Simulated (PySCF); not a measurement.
Here is a job for PySCF.
```python
from pyscf import gto, scf, dft

mol = gto.M(
    atom='''
O     0.49639997    0.07749188    1.46274063
P     0.07763513   -0.00187854   -0.06678288
O     1.18776102   -0.02874031   -1.02172942
O    -0.88586825   -1.26330432   -0.10643158
O    -0.92691551    1.21766505   -0.22393643
H     1.27103163    0.62878945    1.55130795
H    -0.37287092   -2.04878771   -0.28441190
H    -1.03370548    1.42327804   -1.15029845
''',
    basis='sto-3g',
    verbose=4,
)

mf = dft.RKS(mol)
mf.xc = 'r2scan'
mf.kernel()
```

Question: Estimate the HOMO-LUMO gap that PySCF with R2SCAN/STO-3G returns for this input.

Answer: 7.46 eV

Question: What number of basis functions does R2SCAN/STO-3G give?

Answer: 32

Question: What is the computed HOMO energy (R2SCAN/STO-3G)?

Answer: -1.90 eV

Question: Predict the nuclear repulsion energy from R2SCAN/STO-3G.

Answer: 281.6536 Eh

Question: What dipole moment does R2SCAN/STO-3G give?

Answer: 0.36 D
